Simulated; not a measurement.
Input:

```yaml
crystal:
  periodic: [false, false, false]
  atoms:
    - { symbol: Si, position_ang: [-0.160462, -0.940221, -0.021439] }
    - { symbol: "N", position_ang: [1.074513, 0.114452, -0.737603] }
    - { symbol: H, position_ang: [-0.652834, -2.039252, -0.898595] }
    - { symbol: H, position_ang: [0.571955, -1.549583, 1.124667] }
    - { symbol: "N", position_ang: [-1.48628, 0.105405, 0.271919] }
    - { symbol: H, position_ang: [0.899202, 1.411285, 0.362528] }
    - { symbol: F, position_ang: [0.580389, 1.953326, 1.105668] }
    - { symbol: H, position_ang: [2.02737, -0.241133, -0.719153] }
    - { symbol: H, position_ang: [0.866793, 0.466038, -1.669591] }
    - { symbol: H, position_ang: [-1.288399, 0.952353, 0.797332] }
    - { symbol: H, position_ang: [-2.432245, -0.232771, 0.384366] }
basis:
  gaussian: { orbitals: "6-31G*" }
hamiltonian:
  xc: b3lyp
neb:
  order_check: false
  images: 7
  f_tol: 0.05
  max_iterations: 60
  final_atoms:
    - { symbol: Si, position_ang: [-0.32302397, -0.90449836, 1.09242211] }
    - { symbol: "N", position_ang: [1.59323313, 1.10681709, -1.51953729] }
    - { symbol: H, position_ang: [0.16948819, -1.95217031, 0.17004772] }
    - { symbol: H, position_ang: [-0.79744263, -1.42956593, 2.39266369] }
    - { symbol: "N", position_ang: [-1.6457131, -0.11793255, 0.34328633] }
    - { symbol: H, position_ang: [1.67565787, 0.94909071, -0.51627501] }
    - { symbol: F, position_ang: [0.94978203, 0.04884872, 1.43463426] }
    - { symbol: H, position_ang: [1.61167452, 0.18921108, -1.96192453] }
    - { symbol: H, position_ang: [0.66223729, 1.48967344, -1.67584184] }
    - { symbol: H, position_ang: [-2.27216288, 0.47445065, 0.87426115] }
    - { symbol: H, position_ang: [-1.62372845, 0.14597447, -0.63363759] }
  initial_path:
    images:
      - { positions_ang: [[-0.160462, -0.940221, -0.021439], [1.074513, 0.114452, -0.737603], [-0.652834, -2.039252, -0.898595], [0.571955, -1.549583, 1.124667], [-1.48628, 0.105405, 0.271919], [0.899202, 1.411285, 0.362528], [0.580389, 1.953326, 1.105668], [2.02737, -0.241133, -0.719153], [0.866793, 0.466038, -1.669591], [-1.288399, 0.952353, 0.797332], [-2.432245, -0.232771, 0.384366]] }
      - { positions_ang: [[-0.15888502, -0.86725802, 0.06880868], [1.11967122, 0.15646645, -0.78915291], [-0.60245612, -1.96462276, -0.82597936], [0.55881824, -1.47640784, 1.21261996], [-1.52550262, 0.12752856, 0.27936185], [0.96831914, 1.33014301, 0.30152609], [0.57823721, 1.72223321, 1.11947721], [2.05067633, -0.23346519, -0.80946455], [0.87491256, 0.50680065, -1.70673737], [-1.41800858, 0.951998, 0.83401247], [-2.44578036, -0.25351707, 0.31562693]] }
      - { positions_ang: [[-0.15730803, -0.79429505, 0.15905635], [1.16482944, 0.1984809, -0.84070281], [-0.55207825, -1.88999351, -0.75336371], [0.54568148, -1.40323267, 1.30057293], [-1.56472523, 0.14965213, 0.28680469], [1.03743627, 1.24900102, 0.24052417], [0.57608542, 1.49114041, 1.13328642], [2.07398266, -0.22579739, -0.8997761], [0.88303212, 0.54756331, -1.74388373], [-1.54761817, 0.951643, 0.87069293], [-2.45931572, -0.27426314, 0.24688787]] }
      - { positions_ang: [[-0.15573105, -0.72133207, 0.24930403], [1.20998767, 0.24049534, -0.89225272], [-0.50170037, -1.81536427, -0.68074807], [0.53254473, -1.33005751, 1.38852589], [-1.60394785, 0.17177569, 0.29424754], [1.10655341, 1.16785903, 0.17952226], [0.57393363, 1.26004762, 1.14709563], [2.09728899, -0.21812958, -0.99008766], [0.89115169, 0.58832596, -1.7810301], [-1.67722775, 0.951288, 0.9073734], [-2.47285108, -0.29500921, 0.1781488]] }
      - { positions_ang: [[-0.15415407, -0.64836909, 0.33955171], [1.25514589, 0.28250979, -0.94380263], [-0.4513225, -1.74073502, -0.60813242], [0.51940797, -1.25688234, 1.47647886], [-1.64317046, 0.19389925, 0.30169038], [1.17567055, 1.08671704, 0.11852034], [0.57178184, 1.02895482, 1.16090484], [2.12059531, -0.21046178, -1.08039921], [0.89927125, 0.62908861, -1.81817647], [-1.80683734, 0.950933, 0.94405386], [-2.48638644, -0.31575528, 0.10940974]] }
      - { positions_ang: [[-0.19637155, -0.71240141, 0.52776931], [1.3396677, 0.48858661, -1.08773629], [-0.29611982, -1.79359385, -0.41358739], [0.19019532, -1.30005324, 1.70552507], [-1.64380612, 0.1159413, 0.31208937], [1.30066738, 1.05231046, -0.04017849], [0.66628189, 0.7839283, 1.22933719], [1.99336511, -0.11054356, -1.30078054], [0.84001276, 0.84423482, -1.78259281], [-1.92316872, 0.83181241, 0.92660568], [-2.27072194, -0.20032284, -0.07635209]] }
      - { positions_ang: [[-0.23858902, -0.77643372, 0.71598691], [1.42418951, 0.69466344, -1.23166996], [-0.14091715, -1.84645267, -0.21904235], [-0.13901733, -1.34322414, 1.93457128], [-1.64444178, 0.03798335, 0.32248835], [1.42566421, 1.01790388, -0.19887733], [0.76078193, 0.53890177, 1.29776955], [1.86613491, -0.01062535, -1.52116187], [0.78075427, 1.05938102, -1.74700915], [-2.03950011, 0.71269183, 0.90915751], [-2.05505744, -0.08489041, -0.26211393]] }
      - { positions_ang: [[-0.2808065, -0.84046604, 0.90420451], [1.50871132, 0.90074026, -1.37560362], [0.01428552, -1.89931149, -0.02449732], [-0.46822998, -1.38639504, 2.16361748], [-1.64507744, -0.0399746, 0.33288734], [1.55066104, 0.98349729, -0.35757617], [0.85528198, 0.29387525, 1.3662019], [1.73890471, 0.08929287, -1.7415432], [0.72149578, 1.27452723, -1.7114255], [-2.15583149, 0.59357124, 0.89170933], [-1.83939295, 0.03054203, -0.44787576]] }
      - { positions_ang: [[-0.32302397, -0.90449836, 1.09242211], [1.59323313, 1.10681709, -1.51953729], [0.16948819, -1.95217031, 0.17004772], [-0.79744263, -1.42956593, 2.39266369], [-1.6457131, -0.11793255, 0.34328633], [1.67565787, 0.94909071, -0.51627501], [0.94978203, 0.04884872, 1.43463426], [1.61167452, 0.18921108, -1.96192453], [0.66223729, 1.48967344, -1.67584184], [-2.27216288, 0.47445065, 0.87426115], [-1.62372845, 0.14597447, -0.63363759]] }
```

Command:

```bash
$ dft run input.yaml --threads 2 --pin off --max-ram 3072MiB --backend cpu --events-out ev --progress --plain --runs-dir out
```

Hardware: 2 threads of Arm Neoverse V2, with other jobs on the host.

Roughly how long does this run take, and how much memory?

4.6 min, with a peak of 0.17 GiB, for 29 band iterations.
